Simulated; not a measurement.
The gradient vanishes at this geometry of [TeH3]+.

```xyz
4

Te     0.0000     0.0000     0.0000
H     -0.8217     0.0000     1.4233
H     -0.8217     0.0000    -1.4233
H      1.6435     0.0000     0.0000
```
Charge +1, spin multiplicity 1.

Problem. Minimum or saddle, according to PBE-D3(BJ)/def2-TZVP with def2 ECPs, restricted?

Solution. First-order saddle, 1136i cm⁻¹. Harmonic wavenumbers (cm⁻¹): 1136i, 724, 724, 2107, 2186, 2186. The lowest imaginary mode moves mainly H2, H3, H4. Stepping along it and relaxing lowers the energy by 2.01 eV: the bonds are kept, in a shape that is pyramidal, angles summing to 271° (that point against this one: sorted bond angles differing by up to 30°), and the point group is then C3v (minimum). The finite-difference Hessian keeps the D3 coordination weights fixed.
